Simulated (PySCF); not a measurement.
## How the method moves the HOMO and LUMO of `Cl/C=C/[SiH2][SiH2]Cl`

C2H6Cl2Si2.
Geometry (PBE0-D3(BJ)/def2-SVP, Å), atoms numbered from 1 in this order:
```
atom  x, y, z in Å
Cl1    0.258    0.560    1.287
C2    -1.364   -0.022    1.346
C3    -1.731   -1.252    0.979
Si4   -3.501   -1.856    1.055
Si5   -4.927   -0.173    1.847
Cl6   -6.850   -0.959    1.859
H7    -2.055    0.739    1.724
H8    -0.948   -1.929    0.615
H9    -3.612   -3.041    1.961
H10   -3.965   -2.276   -0.303
H11   -4.914    1.034    0.969
H12   -4.578    0.248    3.236
```

Basis pcSseg-1 throughout (PySCF), one geometry. Isolated species at its PBE0-D3(BJ)/def2-SVP geometry (one conformer only).

Task: How do the orbital energies, the gap and the dipole change with the method?

Result: 
| method | kind | HOMO (eV) | LUMO (eV) | gap (eV) | μ (D) | SCF cycles |
| --- | --- | --- | --- | --- | --- | --- |
| BLYP | GGA | -6.56 | -1.80 | 4.76 | 0.96 | 14 |
| B97-D | GGA | -6.71 | -1.88 | 4.84 | 0.98 | 15 |
| PBE | GGA | -6.75 | -1.98 | 4.77 | 0.97 | 14 |
| OPBE | GGA | -6.75 | -1.90 | 4.86 | 0.96 | 15 |
| KT3 | GGA | -6.77 | -1.91 | 4.87 | 0.92 | 15 |
| KT2 | GGA | -6.78 | -1.96 | 4.82 | 0.92 | 15 |
| BP86 | GGA | -6.86 | -2.08 | 4.78 | 0.97 | 14 |
| LDA | LDA | -6.91 | -2.19 | 4.71 | 0.97 | 14 |
| B3LYP | global hybrid | -7.67 | -1.22 | 6.44 | 0.95 | 13 |
| B97-2 | global hybrid | -7.69 | -1.10 | 6.59 | 0.96 | 14 |
| PBE0 | global hybrid | -7.93 | -1.05 | 6.88 | 0.96 | 13 |
| mPW1PW91 | global hybrid | -7.95 | -1.07 | 6.89 | 0.95 | 12 |
| BHandHLYP | global hybrid | -8.91 | 0.06 | 8.97 | 0.94 | 12 |
| CAM-B3LYP | range-separated hybrid | -9.19 | 0.13 | 9.32 | 0.94 | 12 |
| wB97X-D | range-separated hybrid | -9.77 | 0.71 | 10.48 | 0.94 | 13 |
| HF | Hartree–Fock | -10.45 | 2.44 | 12.89 | 0.95 | 11 |
| LC-wPBE | range-separated hybrid | -10.60 | 1.19 | 11.79 | 0.95 | 13 |

The HOMO spans 4.04 eV, from BLYP down to LC-wPBE, and the gap runs from 4.71 eV (LDA) to 12.89 eV (HF). Over the methods BLYP (0 %), B97-D (0 %), PBE (0 %), OPBE (0 %), KT3 (0 %), KT2 (0 %), BP86 (0 %), LDA (0 %), B3LYP (20 %), B97-2 (21 %), PBE0 (25 %), mPW1PW91 (25 %), BHandHLYP (50 %), HF (100 %), a straight line through the gap against the share of exact exchange rises by 0.81 eV for each 10 % (correlation coefficient 1.000). The dipole ranges from 0.92 D (KT2) to 0.98 D (B97-D). This basis has no diffuse functions.

Timing: 17 timed runs behind this (inputs of 12 atoms) took 8.6 to 40 s of wall time each (median 19 s), on one thread of Arm Neoverse N1 or Arm Neoverse V2. Among them: HF/pcSseg-1 NMR shielding, 8.6 s; PBE/pcSseg-1 NMR shielding, 18 s; B97-D/pcSseg-1 NMR shielding, 19 s; mPW1PW91/pcSseg-1 NMR shielding, 23 s; B97-2/pcSseg-1 NMR shielding, 24 s; LC-wPBE/pcSseg-1 NMR shielding, 40 s. The times give a sense of scale, and aren't a controlled comparison. The hosts were shared with other jobs, which can slow a run.
